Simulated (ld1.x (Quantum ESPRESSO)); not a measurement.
## Pseudopotential generation for uranium: ultrasoft, LDA (PZ), scalar-relativistic.

* Element: uranium (U)
* Generator: ld1.x (Quantum ESPRESSO) 7.5
* Type: ultrasoft
* Functional: LDA (PZ)
* Relativity: scalar-relativistic
* Frozen core: [Xe] 4f14 5d10
* Valence charge: 14
* Reference configuration: 5f3 6s2 6p6 6d1 7s0 7p0 (charge +2)
* Partial waves: 6s (bound): rcut 2.15, rcutus 2.70 bohr; 7s (bound, empty): rcut 2.15, rcutus 2.70 bohr; 6p (bound): rcut 2.30, rcutus 2.85 bohr; 7p (bound, empty): rcut 2.30, rcutus 2.85 bohr; 6d (bound): rcut 1.80, rcutus 2.50 bohr; 6d channel at -0.6 Ry: rcut 1.80, rcutus 2.50 bohr; 5f (bound): rcut 1.70, rcutus 2.05 bohr; 5f channel at -0.2 Ry: rcut 1.70, rcutus 2.05 bohr
* Local potential: all-electron potential smoothed inside 1.85 bohr (lloc = -1)
* Core correction: Bessel-smoothed model core, default radius (core density twice the valence density)
* Augmentation charge: PSQ, radius 1.95 bohr

All-electron outer shells of the reference configuration (LDA (PZ), scalar-relativistic, ld1.x):

```
shell  level (eV)  outermost node (bohr)  outermost maximum (bohr)
   5p     -220.34                   0.41                      0.71
   5d     -112.18                   0.43                      0.80
   6s      -61.28                   0.78                      1.35
   6p      -36.49                   0.89                      1.61
   5f      -16.58                   0.44                      1.07
   7s      -15.16                   1.73                      3.17
   6d      -14.41                   1.07                      2.29
   7p      -10.17                   2.15                      4.07
```

(1) Does this generation succeed?

Results:

(1) No. ld1.x (Quantum ESPRESSO) 7.5 stopped with "chargeps: negative rho": the spherical valence density built from the smooth waves and the augmentation charge turned negative at some radius.

The run behind this lasted 0.14 s of wall time on one thread (processor not recorded).
